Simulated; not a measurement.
Question: Charge is removed step by step from the 3d down level of the rubidium ion Rb+, starting from [Ar] 3d(up 5, down 5) 4s2 4p6. Method: scalar-relativistic Kohn-Sham, PBEsol, spin-polarised, spherical densities, finite nucleus; Fermi nuclear charge, rms radius 4.2036 fm; computed with a radial shooting solver on a logarithmic mesh with Libxc functionals. At the starting occupation the eigenvalue is -109.74 eV. Estimate the energy to remove one whole electron from this level, the eigenvalue at the end, and how far E(n) bends from a straight line.

Answer: Delta-SCF 123.52 eV; final eigenvalue -137.81 eV; the deviation from the straight line is -3.508 eV at 0.5 electron removed, the largest on the grid computed. Slater's transition state (half an electron removed) gives 123.45 eV. Integrating minus the eigenvalue over the occupation (Janak's theorem) gives 123.56 eV. In this scalar-relativistic scheme the density is built from large components alone, so the theorem holds only approximately. The mean slope of the eigenvalue, de/dn, is 28.1 eV per electron.

Run times: 9 timed runs behind this needed 0.14 to 0.15 s of wall time each (median 0.14 s), on one thread (processor not recorded).
